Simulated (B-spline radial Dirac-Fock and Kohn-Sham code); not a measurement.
Subshell photoionisation cross sections of Fm⁵⁺ against photon energy

System: fermium as Fm⁵⁺ in the configuration [Rn] 5f9.

These are calculated numbers from a B-spline atomic structure program; the model is the independent-particle Dirac-Slater model, thresholds from Dirac-Fock. Values are in kb; a dash marks an energy below the computed threshold. Values for outer subshells far above threshold carry numerical ripple of a few per cent.

| hν (eV) | 1s | 3d5/2 | 4s | 5p3/2 | 6p1/2 |
| --- | --- | --- | --- | --- | --- |
| 150 | – | – | – | – | 204 |
| 200 | – | – | – | – | 83.9 |
| 292 | – | – | – | – | 29.7 |
| 300 | – | – | – | – | 27.8 |
| 624 | – | – | – | 127 | 6.13 |
| 1000 | – | – | – | 71.2 | 3.24 |
| 1940 | – | – | – | 26.6 | 1.51 |
| 2470 | – | – | 14.8 | 18.2 | 1.16 |
| 5414.7 | – | 131 | 5.08 | 4.40 | 0.379 |
| 5520 | – | 124 | 4.94 | 4.24 | 0.368 |
| 36100 | – | 0.262 | 0.162 | 0.0562 | 0.00953 |
| 59318.2 | – | 0.0416 | 0.0562 | 0.0144 | 0.00289 |

At 59318.2 eV the multipoles beyond E1 give 37.5 % of 3d5/2, 1.8 % of 4s, 17.6 % of 5p3/2, 12.1 % of 6p1/2.
